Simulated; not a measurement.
An input meant for the cluster Si7 (charge 0, singlet).

```yaml
crystal:
  periodic: [false, false, false]
  atoms:
    - {symbol: Si, position_ang: [0.465864, -1.330535, -1.590498]}
    - {symbol: h, position_ang: [-1.713407, -0.157820, -1.247528]}
    - {symbol: Si, position_ang: [0.770861, 0.919842, 1.754026]}
    - {symbol: Si, position_ang: [0.414365, 0.971836, -0.691688]}
    - {symbol: Si, position_ang: [2.001274, -0.664767, 0.264773]}
    - {symbol: Si, position_ang: [-0.414125, -0.971731, 0.691716]}
    - {symbol: Si, position_ang: [-1.524832, 1.233165, 0.819190]}
basis:
  gaussian: {orbitals: def2-mTZVP}
hamiltonian: {xc: {name: PBE}}
scf: {lower_state_search: light}
output: {forces: true}
```

```sh
$ dft run in.yaml --threads 4 --pin off --events-out ev --progress --plain --max-ram 4787MiB
```

Output, abridged:

```
Error: YAML parse error: error: line 5 column 16: `h` is not an element symbol (H … Og, case-exact)
 --> <input>:5:16
3 |   atoms:
4 |     - {symbol: Si, position_ang: [0.465864, -1.330535, -1.590498]}
5 |     - {symbol: h, position_ang: [-1.713407, -0.157820, -1.247528]}
6 |     - {symbol: Si, position_ang: [0.770861, 0.919842, 1.754026]}
7 |     - {symbol: Si, position_ang: [0.414365, 0.971836, -0.691688]}
```

**Question.** What is wrong with this run?

**Answer.** An element symbol is wrong. The program refused the input.

The calculation behind this (7 atoms in its input) lasted 0.05 s of wall time on 4 threads of Intel Xeon 6975P-C. The host was shared, and the program was a development build.
